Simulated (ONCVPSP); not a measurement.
Pseudopotential generation for neptunium (Np): ONCV, PBEsol, scalar-relativistic.

neptunium (Np), optimised norm-conserving Vanderbilt (ONCV), made with ONCVPSP 4.0.1 (PBEsol, scalar-relativistic). Core [Xe] 4f14 5d10, reference 5f4 6s2 6p6 6d1 7s1.75 7p0.25. Waves: 6s+7s: rc 2.75 bohr, ncon 4, nbas 8, qcut 3.5 1/bohr, 2 projectors; 6p+7p: rc 2.45 bohr, ncon 4, nbas 7, qcut 6.2 1/bohr, 2 projectors; 6d: rc 2.50 bohr, ncon 5, nbas 9, qcut 4.4 1/bohr, 2 projectors, debl 2.8 Ha; 5f: rc 1.10 bohr, ncon 4, nbas 7, qcut 10.3 1/bohr, local. Local part: the f channel. Core correction: Teter function, fcfact 5.75, rcfact 1.55.

All-electron outer shells of the reference configuration (PBEsol, scalar-relativistic, ld1.x):

```csv
shell,level (eV),outermost node (bohr),outermost maximum (bohr)
5p,-217.65,0.40,0.69
5d,-104.98,0.42,0.78
6s,-50.39,0.76,1.32
6p,-24.39,0.87,1.58
5f,-4.66,0.43,1.02
7s,-4.58,1.71,3.38
6d,-2.58,1.05,2.35
7p,-1.30,2.17,4.85
```

Results:

| Quantity | Value |
| --- | --- |
| Cutoffs needed | 87 Ha and 159 Ha (the cutoffs (Ha) at which the residual kinetic energy of the hardest occupied pseudo-wave falls to 1 and 0.1 mHa per electron) |
| Ghost test | ghosts flagged at negative energy: s at -280.3 eV, p at -102.9 eV; GHOST(+) flagged for d at 59.4 eV; a true bound ghost makes a file unfit for plane-wave use |
| Largest excitation error | -37 meV (all-electron minus pseudo) for 5f5 6s2 6p6 6d1 7s0 7p0, out of 4 test configurations |
| rms error of d²Exc/dni dnj | 4.90 mHa without and 1.80 mHa with the model core |

Generation and tests took about 8.4 s on one core of a shared server CPU.
